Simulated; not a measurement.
The gradient vanishes at this geometry of [SbCl3]+ (point group C3v).

```xyz
4

Sb     0.0000     0.0000     0.6312
Cl    -1.8816    -1.0232    -0.2105
Cl     0.0548     2.1411    -0.2104
Cl     1.8269    -1.1180    -0.2104
```
Charge +1, spin multiplicity 2.

**Question.** Is this stationary point a minimum or a saddle point for PBE/def2-TZVP with def2 ECPs, unrestricted? Give the evidence from the Hessian.

**Answer.** Minimum. Modes (cm⁻¹): 104, 104, 117, 353, 374, 374. At this point <S²> = 0.75. Spin–orbit coupling is left out, which matters for heavy atoms.
